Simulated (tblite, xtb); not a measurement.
H₄Al₂F₄N₂, singlet, at a GFN2-xTB geometry (such geometries of metal compounds can be far from the true shape). Base run: GFN1-xTB (xtb 6.7.1).

Geometry (Å):
```xyz
12

Al     1.3396    -0.0375    -0.0229
Al    -1.3396     0.0375     0.0229
N      0.0390     1.4030    -0.0200
H      0.0417     2.0017    -0.8448
H      0.0702     2.0242     0.7873
F      2.1269    -0.0388     1.4199
F      2.0759    -0.0790    -1.4918
N     -0.0390    -1.4030     0.0200
H     -0.0702    -2.0242    -0.7873
H     -0.0417    -2.0017     0.8448
F     -2.0759     0.0790     1.4918
F     -2.1269     0.0388    -1.4199
```
Charge 0, spin multiplicity 1.
All else is at xtb's defaults.
Base energy -32.09122 Eh.

Programs used: tblite, xtb; a row that names a program was run with it.

Each row names what was changed in the base input (with any setting that the change needs).

```json
[
 {"change": "base", "ΔE vs base (kcal/mol)": "0.000", "HOMO-LUMO gap (eV)": "5.03", "G_solv (kcal/mol)": "-", "SCF cycles": "7"},
 {"change": "etemp = 3000", "ΔE vs base (kcal/mol)": "-0.002", "HOMO-LUMO gap (eV)": "5.03", "G_solv (kcal/mol)": "-", "SCF cycles": "7"},
 {"change": "program = tblite; method = gfn1; option = --grad", "ΔE vs base (kcal/mol)": "0.000", "HOMO-LUMO gap (eV)": "-", "G_solv (kcal/mol)": "-", "SCF cycles": "-"},
 {"change": "program = tblite; method = gfn1; option = (--guess, eeq)", "ΔE vs base (kcal/mol)": "0.000", "HOMO-LUMO gap (eV)": "-", "G_solv (kcal/mol)": "-", "SCF cycles": "-"},
 {"change": "acc = 30", "ΔE vs base (kcal/mol)": "0.000", "HOMO-LUMO gap (eV)": "5.03", "G_solv (kcal/mol)": "-", "SCF cycles": "7"},
 {"change": "gbsa = chcl3", "ΔE vs base (kcal/mol)": "?", "HOMO-LUMO gap (eV)": "4.98", "G_solv (kcal/mol)": "?", "SCF cycles": "8"},
 {"change": "program = tblite; method = gfn1; option = --spin-polarized", "ΔE vs base (kcal/mol)": "0.000", "HOMO-LUMO gap (eV)": "-", "G_solv (kcal/mol)": "-", "SCF cycles": "-"},
 {"change": "etemp = 5000", "ΔE vs base (kcal/mol)": "-0.187", "HOMO-LUMO gap (eV)": "5.03", "G_solv (kcal/mol)": "-", "SCF cycles": "7"},
 {"change": "program = tblite; method = gfn1; option = (--etemp, 2000)", "ΔE vs base (kcal/mol)": "0.000", "HOMO-LUMO gap (eV)": "-", "G_solv (kcal/mol)": "-", "SCF cycles": "-"},
 {"change": "alpb = acetone", "ΔE vs base (kcal/mol)": "?", "HOMO-LUMO gap (eV)": "4.98", "G_solv (kcal/mol)": "?", "SCF cycles": "8"},
 {"change": "acc = 1000", "ΔE vs base (kcal/mol)": "0.000", "HOMO-LUMO gap (eV)": "5.03", "G_solv (kcal/mol)": "-", "SCF cycles": "5"}
]
```

Task: Complete the blanks.

Result: 
- gbsa = chcl3, ΔE vs base (kcal/mol): -8.03
- gbsa = chcl3, G_solv (kcal/mol): -8.27
- alpb = acetone, ΔE vs base (kcal/mol): -16.07
- alpb = acetone, G_solv (kcal/mol): -17.15

ALPB and GBSA are two models with their own fitted parameters for each solvent, which aren't always the measured dielectric constant.
